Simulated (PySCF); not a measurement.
# TDDFT excited states: C6H10N2

Compound: C6H10N2.
SMILES: `[H]/N=C\[C@@]12C[C@@H]1[C@@H]2CN`

Computed, not measured: TDDFT PBE0/def2-SVPD, vertical, gas phase, core orbitals frozen in the response in PySCF 2.14.0, density-fitted response routines. Geometry: GFN2-xTB, one conformer, isolated molecule. Torsions of this conformer, `[H]/[N:2]=[CH:3]\[C@@:4]12[CH2:5][C@@H:6]1[C@@H:7]2[CH2:8][NH2:9]`: N2–C3–C4–C5 16°, C6–C7–C8–N9 80°, H–N9–C8–C7 -61°, H–N9–C8–C7 58°.

```csv
state,E (eV),λ (nm),ν̃ (cm⁻¹),f,"main configurations (H = HOMO, L = LUMO)"
S1,5.03,246.5,40560,0.0046,H-1→L (88%)
S2,5.45,227.3,43990,0.188,H→L (94%)
S3,6.12,202.7,49320,0.032,H→L+1 (91%)
S4,6.49,191.1,52340,0.134,H-2→L (83%)
S5,6.59,188.2,53150,0.0059,H→L+2 (94%)
S6,6.79,182.5,54790,0.0061,"H→L+3 (76%), H-2→L+1 (8%)"
```

Triplets, Tamm–Dancoff:

```json
{"state": "T1", "E (eV)": "4.16", "λ (nm)": "298.3", "main configurations (H = HOMO, L = LUMO)": "H→L (46%), H-1→L (36%), H-2→L (9%)"}
{"state": "T2", "E (eV)": "4.25", "λ (nm)": "292.1", "main configurations (H = HOMO, L = LUMO)": "H-1→L (55%), H-2→L (21%), H→L (18%)"}
```

The lowest singlet lies at 5.03 eV (247 nm, ultraviolet) and is very weak; its leading configuration is HOMO-1→LUMO (88%). The most intense listed level is S2 at 5.45 eV (227 nm, f = 0.188), 0.43 eV above S1. Löwdin shares by element: HOMO nitrogen 35% or more, carbon 29% or more (atoms not listed hold the other 36%); LUMO carbon 51% or more, nitrogen 30% or more (atoms not listed hold the other 19%). Of the 6 states listed, 3 reach f = 0.01 and none stays under 0.0005. The oscillator strengths of these states sum to 0.370; summed over the whole spectrum of an exact calculation they would give the number of electrons, 60 (Thomas–Reiche–Kuhn). Weighted by f, the mean energy of these states is 5.92 eV. No computed singlet lies in the visible range (380 to 750 nm); the lowest, at 247 nm, stands 1.77 eV above its violet end (3.26 eV). Singlets were solved by full linear response, triplets in the Tamm–Dancoff approximation.

On one thread, Arm Neoverse V1 (aarch64), shared host with 64 logical CPUs at a one-minute load of 21, this took 41 s wall and 0.91 GiB of memory at its peak.
